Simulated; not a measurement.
The numbers below are computed, except where a source is named.
Fr V, configuration [Hg] 6p3. Level of theory: Dirac Kohn-Sham, PBEsol, spin-unpolarised, spherical densities, point nucleus; open shells are shared between the two j in proportion to 2j + 1 (a radial shooting solver on a logarithmic mesh with Libxc functionals).

Radial electron density D(r) = 4 pi r^2 rho(r):

```
   r/bohr * D(r) (the largest magnitude, 165, reaches the edge; | marks zero)
0.0009004 |    *
  0.00104 |     *
 0.001211 |      *
 0.001398 |        *
 0.001628 |          *
  0.00188 |            *
 0.002188 |               *
 0.002527 |                 *
 0.002942 |                     *
 0.003398 |                        *
 0.003956 |                            *
 0.004568 |                               *
 0.005318 |                                   *
 0.006142 |                                      *
  0.00715 |                                        *
 0.008258 |                                          *
 0.009613 |                                           *
   0.0111 |                                          *
  0.01292 |                                         *
  0.01493 |                                       *
  0.01738 |                                      *
  0.02007 |                                      *
  0.02336 |                                       *
  0.02698 |                                          *
  0.03141 |                                              *
  0.03628 |                                                   *
  0.04223 |                                                      *
  0.04877 |                                                      *
  0.05678 |                                                   *
  0.06557 |                                               *
  0.07633 |                                            *
  0.08816 |                                            *
   0.1026 |                                                *
   0.1185 |                                                   *
    0.138 |                                                   *
   0.1594 |                                             *
   0.1855 |                                    *
   0.2142 |                               *
   0.2494 |                               *
    0.288 |                                   *
   0.3353 |                                    *
   0.3873 |                               *
   0.4508 |                       *
   0.5207 |                *
   0.6061 |           *
      0.7 |          *
    0.815 |         *
   0.9412 |       *
    1.096 |     *
    1.265 |   *
    1.473 |  *
    1.701 | *
    1.981 |*
    2.287 |*
    2.663 *
    3.075 *
     3.58 *
    4.135 *
    4.813 *
    5.559 *
```

D(r) has 4 maxima, at r = 0.00977, 0.0457, 0.126, 0.320 bohr, and minima at 0.0196, 0.0807, 0.228 bohr, inside which lie 2.05, 10.97, 30.17 electrons.

Time and hardware: the run behind this took 0.17 s of wall time on one thread (processor not recorded).
